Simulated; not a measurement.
Rg, 111 electrons, occupied as [Rn] 5f14 6d10 7d1 (a chosen configuration; the ground configuration is not known).

Calculated with a radial shooting solver on a logarithmic mesh with Libxc functionals: scalar-relativistic Kohn-Sham, LDA (Slater exchange, Perdew-Wang correlation), spin-polarised, spherical densities, finite nucleus; open shells are filled with parallel spins first (spin-orbit coupling, left out, can overturn this in heavy ions); Fermi nuclear charge, rms radius 6.05 fm (estimated from 0.836 A^(1/3) + 0.57 fm).

Energy parts (hartree):
part                        energy
total                  -45759.1507
kinetic                 60046.8714
electron-nucleus      -121504.3265
Hartree                 16347.7467
exchange-correlation     -649.4424

Orbitals (lengths in bohr, moments of r in powers of bohr):
| orbital | occ. | eigenvalue (hartree) | <1/r> |
|---|---|---|---|
| 1s up | 1 | -6885.034 | 182.5 |
| 1s down | 1 | -6885.034 | 182.5 |
| 2s up | 1 | -1395.216 | 43.11 |
| 2s down | 1 | -1395.215 | 43.11 |
| 2p up | 3 | -1055.913 | 30.98 |
| 2p down | 3 | -1055.913 | 30.98 |
| 3s up | 1 | -372.8669 | 15.40 |
| 3s down | 1 | -372.8669 | 15.40 |
| 3p up | 3 | -282.2266 | 12.12 |
| 3p down | 3 | -282.2266 | 12.12 |
| 3d up | 5 | -225.9791 | 10.92 |
| 3d down | 5 | -225.9791 | 10.92 |
| 4s up | 1 | -105.8044 | 6.738 |
| 4s down | 1 | -105.8044 | 6.738 |
| 4p up | 3 | -76.46079 | 5.499 |
| 4p down | 3 | -76.46078 | 5.499 |
| 4d up | 5 | -55.06875 | 4.922 |
| 4d down | 5 | -55.06874 | 4.922 |
| 4f up | 7 | -35.03645 | 4.565 |
| 4f down | 7 | -35.03644 | 4.565 |
| 5s up | 1 | -27.14933 | 3.193 |
| 5s down | 1 | -27.14931 | 3.193 |
| 5p up | 3 | -17.38228 | 2.616 |
| 5p down | 3 | -17.38226 | 2.616 |
| 5d up | 5 | -9.62983 | 2.229 |
| 5d down | 5 | -9.62981 | 2.229 |
| 5f up | 7 | -2.53942 | 1.779 |
| 5f down | 7 | -2.53939 | 1.779 |
| 6s up | 1 | -4.85629 | 1.437 |
| 6s down | 1 | -4.85623 | 1.437 |
| 6p up | 3 | -2.28951 | 1.098 |
| 6p down | 3 | -2.28943 | 1.098 |
| 6d up | 5 | -0.44907 | 0.7195 |
| 6d down | 5 | -0.44887 | 0.7198 |
| 7d up | 1 | -0.02883 | 0.1167 |
| 7d down | 0 | -0.01941 | 0.1089 |

The highest occupied level is 7d up at -0.784 eV. Spin moment in Bohr magnetons: 1. The density falls to 0.001 e/bohr^3 at r = 4.06 bohr. The electron density at the nucleus is 3.678e+07 e/bohr^3 (large components only).

Time and hardware: the run behind this took 0.4 s of wall time on one thread (processor not recorded).
